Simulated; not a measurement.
Values are calculated unless marked as measured or tabulated.
Task: The protactinium ion Pa12+, configuration [Xe] 4f14 5d10 6s1. Level of theory: scalar-relativistic Kohn-Sham, LDA (Slater exchange, VWN5 correlation), spin-polarised, spherical densities, finite nucleus; open shells are filled with parallel spins first (spin-orbit coupling, left out, can overturn this in heavy ions); Fermi nuclear charge, rms radius 5.6995 fm (a radial shooting solver on a logarithmic mesh with Libxc functionals). Some entries of the table are withheld. Estimate them.

orbital,occ.,eigenvalue (hartree),<1/r> (bohr^-1),<r> (bohr)
1s up,1,-4152.209,120.1,0.01389
1s down,1,-4152.205,120.1,0.01389
2s up,1,-778.6726,28.31,0.05831
2s down,1,-778.6705,28.31,0.05831
2p up,3,-651.1581,23.81,0.05414
2p down,3,-651.1562,23.81,0.05414
3s up,1,-200.8048,10.45,0.1504
3s down,1,-200.8027,10.45,0.1504
3p up,3,-165.2854,9.178,0.1543
3p down,3,-165.2832,9.178,0.1543
3d up,5,-133.7826,8.529,0.1403
3d down,5,-133.7806,8.529,0.1403
4s up,1,-55.65258,4.560,0.3261
4s down,1,-55.64943,4.560,0.3261
4p up,3,-44.02719,4.024,0.3506
4p down,3,-44.02372,4.024,0.3506
4d up,5,-32.10974,3.637,0.3640
4d down,5,-32.10598,3.637,0.3640
4f up,7,-19.40971,3.293,0.3613
4f down,7,-19.40590,3.294,0.3613
5s up,1,-17.25921,2.063,0.6775
5s down,1,-17.25129,2.063,0.6773
5p up,3,-13.62932,(1),0.7583
5p down,3,-13.61845,(2),0.7576
5d up,5,-9.71767,1.509,0.8749
5d down,5,-9.69889,1.513,0.8727
6s up,1,-7.38381,1.006,1.332
6s down,0,-7.32784,1.009,1.330

Result: 
(1) 5p up <1/r> (bohr^-1): 1.791
(2) 5p down <1/r> (bohr^-1): 1.793

The run behind this needed 0.27 s on one thread (processor not recorded).
